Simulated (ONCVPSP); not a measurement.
Plane-wave convergence, ONCV potential for californium

Cf, optimised norm-conserving Vanderbilt (ONCV), made with ONCVPSP 4.0.1 (Wu-Cohen, scalar-relativistic). Core [Xe] 4f14 5d10, reference 5f10 6s2 6p6 7s1.5 7p0.5. Waves: 6s+7s: rc 2.20 bohr, ncon 5, nbas 9, qcut 6.3 1/bohr, 2 projectors; 6p+7p: rc 2.75 bohr, ncon 3, nbas 7, qcut 5.2 1/bohr, 2 projectors; d scattering state at 0.25 Ha: rc 2.25 bohr, ncon 5, nbas 9, qcut 4.1 1/bohr, 2 projectors, debl 1.8 Ha; 5f: rc 0.95 bohr, ncon 4, nbas 8, qcut 10 1/bohr, 2 projectors, debl 2.1 Ha. Local part: polynomial inside 0.75 bohr (lpopt 5, dvloc0 6 Ha). Core correction: none.

In the d channel the program set the typed energies aside and used 0.050, 1.850 Ha.

Task: For each optimised wave give the share of its norm inside rc, the residual kinetic energy above qcut (Ha) and the cutoffs (Ha) for errors of 10, 1, 0.1 and 0.01 mHa per electron.

Result:

```csv
wave,norm inside rc,residual KE,10 mHa,1 mHa,0.1 mHa,0.01 mHa
6s,0.969,4.5e-06,11.2,14.5,16.8,19.7
7s,0.076,2.3e-06,8.6,12.9,15.9,18.6
6p,0.955,2.6e-08,4.8,6.4,7.8,8.8
7p,0.034,1.9e-08,2.9,4.6,6.0,7.1
d projector 1,0.474,1.8e-04,4.5,6.2,17.3,52.8
d projector 2,0.129,3.0e-04,5.4,7.1,15.8,47.7
5f,0.392,5.3e-02,102.2,276.6,315.2,462.1
f projector 2,0.100,2.4e-02,55.6,113.3,360.4,412.3
```

The occupied waves need 277 Ha and 315 Ha for 1 and 0.1 mHa. Note: ghosts flagged at negative energy: s at -772.8 eV, p at -344.5 eV, d at -86.7 eV, f at -3229.7 eV; GHOST(+) flagged for s at 85.9 eV. A true bound ghost makes a file unfit for plane-wave use.

The ONCVPSP run behind this took 9.3 s of wall time on one thread (processor not recorded).
